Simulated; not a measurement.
One geometry of `C[N](C)[Ti]([Cl])([N](C)C)[N](C)C`, several functionals.

```yaml
crystal:
  periodic: [false, false, false]
  atoms:
    - {symbol: C, position_ang: [-1.313357, -1.586567, -2.008083]}
    - {symbol: N, position_ang: [-1.297576, -0.490766, -1.065050]}
    - {symbol: C, position_ang: [-2.613234, -0.053229, -0.684525]}
    - {symbol: Ti, position_ang: [0.404331, 0.165479, -0.621046]}
    - {symbol: Cl, position_ang: [1.618110, 0.661435, -2.475082]}
    - {symbol: N, position_ang: [0.153732, 1.676286, 0.464748]}
    - {symbol: C, position_ang: [0.457489, 1.911142, 1.850312]}
    - {symbol: C, position_ang: [-0.373252, 2.842815, -0.207429]}
    - {symbol: N, position_ang: [1.249591, -1.141649, 0.428389]}
    - {symbol: C, position_ang: [2.629449, -0.870939, 0.764555]}
    - {symbol: C, position_ang: [0.789399, -2.415381, 0.911144]}
    - {symbol: H, position_ang: [-1.833845, -1.312204, -2.935651]}
    - {symbol: H, position_ang: [-1.813963, -2.469991, -1.586771]}
    - {symbol: H, position_ang: [-0.294685, -1.880919, -2.282409]}
    - {symbol: H, position_ang: [-2.549075, 0.775057, 0.021689]}
    - {symbol: H, position_ang: [-3.195576, 0.277602, -1.556649]}
    - {symbol: H, position_ang: [-3.178700, -0.865459, -0.205332]}
    - {symbol: H, position_ang: [0.855666, 1.006613, 2.310950]}
    - {symbol: H, position_ang: [1.196617, 2.716523, 1.969585]}
    - {symbol: H, position_ang: [-0.441393, 2.209655, 2.408878]}
    - {symbol: H, position_ang: [-0.578184, 2.627333, -1.261547]}
    - {symbol: H, position_ang: [0.337595, 3.679730, -0.178465]}
    - {symbol: H, position_ang: [-1.312898, 3.179763, 0.253105]}
    - {symbol: H, position_ang: [2.779812, -0.851863, 1.853401]}
    - {symbol: H, position_ang: [3.302939, -1.629205, 0.342639]}
    - {symbol: H, position_ang: [2.945059, 0.100121, 0.368300]}
    - {symbol: H, position_ang: [-0.251622, -2.575361, 0.629036]}
    - {symbol: H, position_ang: [0.857258, -2.472803, 2.007135]}
    - {symbol: H, position_ang: [1.390816, -3.241319, 0.504572]}
basis:
  gaussian: {orbitals: def2-TZVPP}
hamiltonian: {xc: {name: CAM-B3LYP}, dispersion: d4}
output: {orbitals: {seedname: orbitals}}
```

```sh
$ dft run in.yaml --threads 11 --pin off --events-out ev --progress --plain --max-ram 174080MiB --backend cuda --devices 0, --max-vram 75GiB
```

It prints (some lines left out):

```
Functional definition: CAM-B3LYP
3415 factors; their error is unknown
850 factors; integrals over basis functions are off by at most 7.7e-6 eV
mean field evaluation 1: about -46605.4842 eV, gradient 1.0e2 eV
mean field evaluation 2: about -46446.4796 eV, gradient 3.7e2 eV
mean field evaluation 4: about -46626.2384 eV, gradient 2.7e1 eV
mean field evaluation 8: about -46627.5833 eV, gradient 2.7e-1 eV
mean field evaluation 16: about -46627.6618 eV, gradient 8.4e-4 eV
mean field -46627.66183748 eV, -1713.5349671629 hartree, gradient 5.8e-5 eV, S^2 0.000000; 0 other end points of the search recorded, 0 dependent functions left out
reference -46627.66205753 eV, -1713.5349752497 hartree; 57, 57 occupied and 580, 580 virtual orbitals, 3415 factors
Total energy: -46628.46541352 eV, -1713.5644980377 hartree
```

Hardware: 11 threads of an AMD EPYC 7R13 on a shared host and a whole NVIDIA H100 80 GB. Wall time 5.5 s, peak host memory 1.3 GiB.

Changing it to `hamiltonian: {xc: {name: wB97M-V}}` and forces (abridged; 8 s):

```
Functional definition: wB97M-V
mean field evaluation 16: about -46624.4286 eV, gradient 1.4e-2 eV
mean field -46624.42864926 eV, -1713.4161496877 hartree, gradient 4.2e-5 eV, S^2 0.000000
Total energy: -46624.42872646 eV, -1713.4161525245 hartree
Atom 0 force     0.013539    -0.222205    -0.192423 eV/Å
Atom 1 force     0.310791     0.143080     0.100481 eV/Å
Atom 2 force    -0.332435     0.091050     0.086793 eV/Å
Atom 3 force    -0.110452    -0.046066     0.168492 eV/Å
Atom 4 force     0.049949     0.020601    -0.076333 eV/Å
Atom 5 force     0.057940    -0.299822    -0.183612 eV/Å
Atom 6 force     0.063698     0.074582     0.341784 eV/Å
Atom 7 force    -0.107720     0.228733    -0.151103 eV/Å
Atom 8 force    -0.183784     0.233203    -0.199483 eV/Å
Atom 9 force     0.279863     0.069793     0.060112 eV/Å
Atom 10 force    -0.098030    -0.315598     0.131261 eV/Å
Atom 11 force     0.042392    -0.017108     0.076065 eV/Å
Atom 12 force     0.041023     0.071410    -0.028837 eV/Å
Atom 13 force    -0.055941     0.012905     0.017257 eV/Å
Atom 14 force    -0.008773    -0.046858    -0.042280 eV/Å
Atom 15 force     0.054359    -0.024843     0.067944 eV/Å
Atom 16 force     0.049775     0.064688    -0.036924 eV/Å
Atom 17 force    -0.021320     0.055429    -0.022857 eV/Å
Atom 18 force    -0.057625    -0.068019    -0.016526 eV/Å
Atom 19 force     0.070666    -0.027257    -0.048053 eV/Å
Atom 20 force     0.007296     0.011941     0.058298 eV/Å
Atom 21 force    -0.053568    -0.070789    -0.001188 eV/Å
Atom 22 force     0.073600    -0.031355    -0.035186 eV/Å
Atom 23 force    -0.016516    -0.000110    -0.085852 eV/Å
Atom 24 force    -0.058003     0.059744     0.030838 eV/Å
Atom 25 force    -0.017269    -0.051680     0.025148 eV/Å
Atom 26 force     0.061349     0.003488     0.018119 eV/Å
Atom 27 force    -0.006778     0.009059    -0.088997 eV/Å
Atom 28 force    -0.048027     0.072004     0.027061 eV/Å
Dipole moment:    -0.368900    -0.150720     0.563441 e Å
```

With the line `hamiltonian: {xc: {name: B97M-V}}` (abridged; 7 s):

```
Functional definition: B97M-V
mean field -46623.22098957 eV, -1713.3717690124 hartree, gradient 4.0e-5 eV, S^2 0.000000
Total energy: -46623.22108562 eV, -1713.3717725421 hartree
```

Changing it to `hamiltonian: {xc: lda}` (abridged; 4.7 s):

```
Functional definition: SPW92
mean field evaluation 16: about -46439.3259 eV, gradient 8.1e-2 eV
mean field -46439.32595831 eV, -1706.6137512624 hartree, gradient 5.5e-5 eV, S^2 0.000000
Total energy: -46439.32602507 eV, -1706.6137537154 hartree
```

Changing it to `hamiltonian: {xc: {name: PBE-QIDH}}` (abridged; 6.5 s):

```
Functional definition: PBE-QIDH
mean field evaluation 16: about -46578.4981 eV, gradient 3.7e-3 eV
mean field -46578.49806562 eV, -1711.7282318715 hartree, gradient 2.0e-6 eV, S^2 0.000000
19 core orbitals not correlated: weight in the atoms' cores, before any rotation towards them, 1.000 or more for the frozen orbitals, at most 0.000 for the correlated occupied ones
second order -73.01380937 eV of doubles, -0.00000000 eV of singles
Total energy: -46602.83602296 eV, -1712.6226353069 hartree
```
